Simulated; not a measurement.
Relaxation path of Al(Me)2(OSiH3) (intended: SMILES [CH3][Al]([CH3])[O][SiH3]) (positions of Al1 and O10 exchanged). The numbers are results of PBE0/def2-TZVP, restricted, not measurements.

```xyz
14

Al    -0.1701    -0.9024    -0.6195
C      1.6251     1.6532    -0.2889
H      2.5975     1.1914    -0.0882
H      1.6183     2.6149     0.2287
H      1.6019     1.8581    -1.3635
C     -1.1352     0.7880     1.8153
H     -1.7838    -0.0814     1.9620
H     -1.7877     1.6523     1.6696
H     -0.6061     0.9642     2.7545
O      0.1071     0.4968     0.2841
Si    -0.4588    -2.2816    -1.4277
H     -1.6743    -2.8746    -0.8628
H      0.7053    -3.1478    -1.2270
H     -0.6391    -1.9310    -2.8366
```
Charge 0, spin multiplicity 1.

Energy above the end point at the optimiser's evaluations (trial steps that it rejected included):

(evaluation, kcal/mol): (1, 356.44); (4, 113.27); (6, 41.56); (9, 3.19); (12, 0.24); (15, 0.02); (17, 0.01); (20, 0.01); (23, 0.00); (26, 0.00); (28, 0.00); (31, 0.00)

Distances along the way (Å):

| evaluation | Al1–C6 | O10–Si11 | Al1–Si11 | C6–O10 |
|---|---|---|---|---|
| 1 | 3.12 | 3.31 | 1.62 | 1.99 |
| 7 | 2.92 | 3.86 | 2.65 | 1.36 |
| 13 | 2.87 | 3.64 | 2.46 | 1.40 |
| 19 | 2.87 | 3.60 | 2.47 | 1.40 |
| 25 | 2.87 | 3.60 | 2.46 | 1.40 |
| 31 | 2.87 | 3.60 | 2.46 | 1.40 |

Outcome: it rearranges, SMILES C[O][Al]([CH3])[SiH3]; minimum (C1). Another start of this set ends 44.5 kcal/mol lower at this level (the intended structure, SMILES [CH3][Al]([CH3])[O][SiH3]; C1).
